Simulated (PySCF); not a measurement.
Two-component Hartree-Fock for At⁷⁺ (astatine, charge +7)

Start: [Xe] 4f14 5d10. Calculated with PySCF 2.14 in x2c-TZVPPall-2c with one added diffuse shell each of s, p, d, f type (12s12p10d4f, 126 functions): generalised Hartree-Fock with the X2C-1e Hamiltonian and a Gaussian nucleus; spin-orbit coupling (SO) screened by Boettger's factors.

```json
{"spinor shell": "1s1/2", "electrons": "2", "ε, screened SO (eV)": "-96328.4", "weight of nominal j (screened SO)": "1.000", "rms radius, screened SO (bohr)": "0.0172"}
{"spinor shell": "2s1/2", "electrons": "2", "ε, screened SO (eV)": "-17693.3", "weight of nominal j (screened SO)": "1.000", "rms radius, screened SO (bohr)": "0.0694"}
{"spinor shell": "2p1/2", "electrons": "2", "ε, screened SO (eV)": "-16993.1", "weight of nominal j (screened SO)": "1.000", "rms radius, screened SO (bohr)": "0.0585"}
{"spinor shell": "2p3/2", "electrons": "4", "ε, screened SO (eV)": "-14388.9", "weight of nominal j (screened SO)": "1.000", "rms radius, screened SO (bohr)": "0.0672"}
{"spinor shell": "3s1/2", "electrons": "2", "ε, screened SO (eV)": "-4457.6", "weight of nominal j (screened SO)": "1.000", "rms radius, screened SO (bohr)": "0.177"}
{"spinor shell": "3p1/2", "electrons": "2", "ε, screened SO (eV)": "-4141.6", "weight of nominal j (screened SO)": "1.000", "rms radius, screened SO (bohr)": "0.169"}
{"spinor shell": "3p3/2", "electrons": "4", "ε, screened SO (eV)": "-3546.9", "weight of nominal j (screened SO)": "1.000", "rms radius, screened SO (bohr)": "0.186"}
{"spinor shell": "3d3/2", "electrons": "4", "ε, screened SO (eV)": "-3038.3", "weight of nominal j (screened SO)": "1.000", "rms radius, screened SO (bohr)": "0.163"}
{"spinor shell": "3d5/2", "electrons": "6", "ε, screened SO (eV)": "-2913.6", "weight of nominal j (screened SO)": "1.000", "rms radius, screened SO (bohr)": "0.167"}
{"spinor shell": "4s1/2", "electrons": "2", "ε, screened SO (eV)": "-1156.5", "weight of nominal j (screened SO)": "1.000", "rms radius, screened SO (bohr)": "0.386"}
{"spinor shell": "4p1/2", "electrons": "2", "ε, screened SO (eV)": "-1016.9", "weight of nominal j (screened SO)": "1.000", "rms radius, screened SO (bohr)": "0.388"}
{"spinor shell": "4p3/2", "electrons": "4", "ε, screened SO (eV)": "-866.26", "weight of nominal j (screened SO)": "1.000", "rms radius, screened SO (bohr)": "0.423"}
{"spinor shell": "4d3/2", "electrons": "4", "ε, screened SO (eV)": "-639.71", "weight of nominal j (screened SO)": "1.000", "rms radius, screened SO (bohr)": "0.428"}
{"spinor shell": "4d5/2", "electrons": "6", "ε, screened SO (eV)": "-610.84", "weight of nominal j (screened SO)": "1.000", "rms radius, screened SO (bohr)": "0.439"}
{"spinor shell": "4f5/2", "electrons": "6", "ε, screened SO (eV)": "-312.69", "weight of nominal j (screened SO)": "1.000", "rms radius, screened SO (bohr)": "0.451"}
{"spinor shell": "4f7/2", "electrons": "8", "ε, screened SO (eV)": "-306.19", "weight of nominal j (screened SO)": "1.000", "rms radius, screened SO (bohr)": "0.454"}
{"spinor shell": "5s1/2", "electrons": "2", "ε, screened SO (eV)": "-296.88", "weight of nominal j (screened SO)": "1.000", "rms radius, screened SO (bohr)": "0.843"}
{"spinor shell": "5p1/2", "electrons": "2", "ε, screened SO (eV)": "-244.77", "weight of nominal j (screened SO)": "1.000", "rms radius, screened SO (bohr)": "0.893"}
{"spinor shell": "5d3/2", "electrons": "4", "ε, screened SO (eV)": "-135.68", "weight of nominal j (screened SO)": "1.000", "rms radius, screened SO (bohr)": "1.13"}
{"spinor shell": "5d5/2", "electrons": "6", "ε, screened SO (eV)": "-131.22", "weight of nominal j (screened SO)": "1.000", "rms radius, screened SO (bohr)": "1.16"}
```

Problem. Where does 5p3/2 lie, and what is the 5p spin-orbit splitting (screened SO)?

Solution. At -213.97 eV, 30.795 eV above 5p1/2.

| quantity | screened SO |
| --- | --- |
| E (hartree) | -22886.97998 |
| M_J | 0 |
| ⟨J²⟩ | 0.000 |
| ⟨L²⟩ | 0.220 |
| ⟨S²⟩ | 0.220 |

Breit and QED terms are absent; they matter most for the inner s and p1/2 levels.

Densities and radii are taken from the X2C orbitals without a picture-change correction, which distorts them close to the nucleus.

Timing: the PySCF run behind this took 3.1 s of wall time on 4 threads of Arm Neoverse V1. The host was shared with other jobs. Work shared with other runs, such as the integrals, isn't counted.
